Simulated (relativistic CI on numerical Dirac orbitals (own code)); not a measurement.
No2+: 6p photoemission

Computed with this model: Dirac-Coulomb-Breit CI, separate exchange-only KLI orbitals for each configuration, model QED, valence Slater integrals scaled by 0.9, multiplet model of photoemission in the sudden approximation; configurations [Rn] 5f14 → [Xe] 4f14 5d10 5f14 6s2 6p5; 80 K; Lorentzian 0.56 eV and Gaussian 0.5 eV FWHM. Energies are those of the free ion, without screening or charge transfer. The energies are binding energies and can lie tens of eV above those of solids. S is read from ⟨S²⟩ = S(S + 1).

Computed curve for free ion, scaled to 100 at the maximum (points under 2 are left out and the grid is thinned):

(Energy (eV), Intensity): (39.6, 2.2), (39.7, 2.4), (39.9, 2.9), (40.0, 3.3), (40.1, 3.6), (40.3, 4.7), (40.4, 5.4), (40.5, 6.2), (40.7, 8.7), (40.8, 10.6), (40.9, 13.1), (41.1, 21.4), (41.2, 28.3), (41.3, 37.9), (41.5, 65.4), (41.6, 80.8), (41.7, 93.5), (41.8, 100.0), (42.0, 89.0), (42.1, 74.8), (42.2, 59.2), (42.4, 33.7), (42.5, 25.3), (42.6, 19.3), (42.8, 12.0), (42.9, 9.8), (43.0, 8.1), (43.2, 5.9), (43.3, 5.1), (43.4, 4.4), (43.6, 3.5), (43.7, 3.1), (43.8, 2.8), (44.0, 2.3), (44.1, 2.1), (58.1, 2.1), (58.3, 2.7), (58.4, 3.1), (58.5, 3.7), (58.7, 5.3), (58.8, 6.6), (58.9, 8.3), (59.1, 14.2), (59.2, 19.0), (59.3, 25.2), (59.4, 32.7), (59.6, 46.8), (59.7, 50.0), (59.8, 49.2), (60.0, 37.4), (60.1, 29.6), (60.2, 22.6), (60.4, 12.7), (60.5, 9.7), (60.6, 7.5), (60.8, 4.9), (60.9, 4.1), (61.0, 3.4), (61.2, 2.6), (61.3, 2.2)

The ground state has S = 0.00, and the centroid lies at 47.80 eV.
